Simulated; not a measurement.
Reactions of C$_{2}$H$_{6}$AlI (`C[CH2][AlH][I]`).

Isolated molecules relaxed with PBE0-D4/def2-TZVP; ΔE leaves out vibrations. CCSD(T)/CBS adds triple-zeta CCSD(T) − MP2 to the extrapolated MP2 energy (def2 sets, frozen cores). This one scheme is used for every species. Elements past krypton have def2 core potentials. For I, Se outer-core shells are correlated without core-valence functions, which leaves a few kJ/mol of doubt a bond. Scalar relativity is left out up to krypton. Each species was taken in one conformer, which may not be the lowest.

(1) Order these by ΔE at CCSD(T)/CBS, lowest first. (An estimate is asked.)
A. `C[CH2][AlH][I]` + `CO[CH2][AlH][SiH3]` → `C[CH2][AlH][AlH][SiH3]` + `COCI`
B. `C[CH2][AlH][I]` + `CCCCCCCCO` → `CCCCCCCCCCO` + `[AlH2][I]`
C. `C[CH2][AlH][I]` + `OCCO` → `COCCO` + `[CH3][AlH][I]`
D. `C[CH2][AlH][I]` + `B[SeH]` → `CCB[SeH]` + `[AlH2][I]`
E. `C[CH2][AlH][I]` + H₂ → `C[CH2][AlH2]` + HI
F. `C[CH2][AlH][I]` + CH₃NH₂ → `C[CH2][AlH][CH2]N` + HI

Largest T1 diagnostic: 0.013, for `B[SeH]`.

## Answers

(1) D (-0.9 kcal/mol), C (+5.6 kcal/mol), B (+8.5 kcal/mol), E (+36.8 kcal/mol), A (+39.6 kcal/mol), F (+45.0 kcal/mol).

Wall-clock times of runs on species here: PBE0-D4/def2-TZVP vibrational analysis (9 runs), 0.15 s to 4.6 min each. They ran on 2 to 4 threads of Arm Neoverse V1 or Arm Neoverse V2 (where recorded). Some shared hosts; development build.
